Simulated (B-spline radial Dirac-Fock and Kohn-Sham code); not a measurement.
These are calculated numbers from an atomic code on a B-spline grid; the model is relaxed Dirac-Fock hole states (ΔSCF) with Breit and QED corrections and a finite nucleus. Free neutral atoms.

Question: Order these X-ray lines by photon energy, lowest first.
A. Sm Kβ1
B. No Lβ1
C. Tc Kβ1
D. Cm Lγ5
E. Th Lγ5
F. La Kβ3

Answer: E (18356.4 eV), C (20614.3 eV), D (21960.5 eV), B (23225.7 eV), F (37714.5 eV), A (45410.8 eV).
